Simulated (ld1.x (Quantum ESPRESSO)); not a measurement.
# Pa (Z = 91): RRKJ pseudisation with PBE, fully relativistic reference atom.

The input file (ld1.x (Quantum ESPRESSO) 7.5):

```
&input
   title='Pa', zed=91., rel=2, dft='PBE', iswitch=3,
   config='[Rn] 5f2 6d1 7s1 7p0', rel_dist='average',
   nld=7, rlderiv=4.55, eminld=-3.0, emaxld=5.0, deld=0.02
 /
 &inputp
   pseudotype=2, tm=.false., rho0=0.02, lloc=2,
   nlcc=.true., rcore=1.70,
   file_pseudopw='Pa.UPF', file_wfcaegen='ae.wfc', file_wfcncgen='nc.wfc', file_beta='beta', file_chi='chi'
 /
4
7S  1  0   1.00   0.00  2.55  2.55  0.0
7P  2  1   0.00   0.00  4.20  4.20  0.0
5F  4  3   2.00   0.00  1.65  1.65  0.0
6D  3  2   1.00   0.00  3.50  3.50  0.0
 &test
   configts(1)='5f2 6d1 7s1 7p0'
 /
```

Command:

```bash
ld1.x < Pa.in > Pa.out
```

Output (shortened: banner, matrices, multipoles, cross overlaps and the repeated all-electron block are left out):

```
[... start of the log left out ...]
     --------------------- Generating NC pseudopotential ---------------------

      Generating local pot.: lloc=2, j= 1.50, matching radius rcloc =   3.5000

      Generating local pot.: lloc=2, j= 2.50, matching radius rcloc =   3.5000

      Computing core charge for nlcc:

       r > 1.71 : true rho core
       r < 1.71 : rho core = a sin(br)/r    a=   6.18  b=   1.43

      Integrated core pseudo-charge :  11.81

     Fully relativistic calculation: |psi|^2

     Wfc 7S LC norm =  0.99995692 SC norm =  0.00004231 missing  0.00000078

     Wfc 7P LC norm =  0.99997189 SC norm =  0.00002793 missing  0.00000017

     Wfc 7P LC norm =  0.99997722 SC norm =  0.00002082 missing  0.00000196

     Wfc 5F LC norm =  0.99973694 SC norm =  0.00026306 missing  0.00000000

     Wfc 5F LC norm =  0.99975052 SC norm =  0.00024941 missing  0.00000008
     Message from routine compute phi:
     negative determinant

      ld=   0.833834 f2ae -0.596271 faenor  0.120892
           0        1292        1291   100.90106612750247

 %%%%%%%%%%%%%%%%%%%%%%%%%%%%%%%%%%%%%%%%%%%%%%%%%%%%%%%%%%%%%%%%%%%%%%%%%%%%%%
     Error in routine compute_chi (1):
     n is too large
 %%%%%%%%%%%%%%%%%%%%%%%%%%%%%%%%%%%%%%%%%%%%%%%%%%%%%%%%%%%%%%%%%%%%%%%%%%%%%%

     stopping ...
```

The run stopped because the Bessel-function wave could not be built (negative determinant in compute_phi), and the routine for χ then failed on it.

The run took about 0.29 s on one core of a shared server CPU.
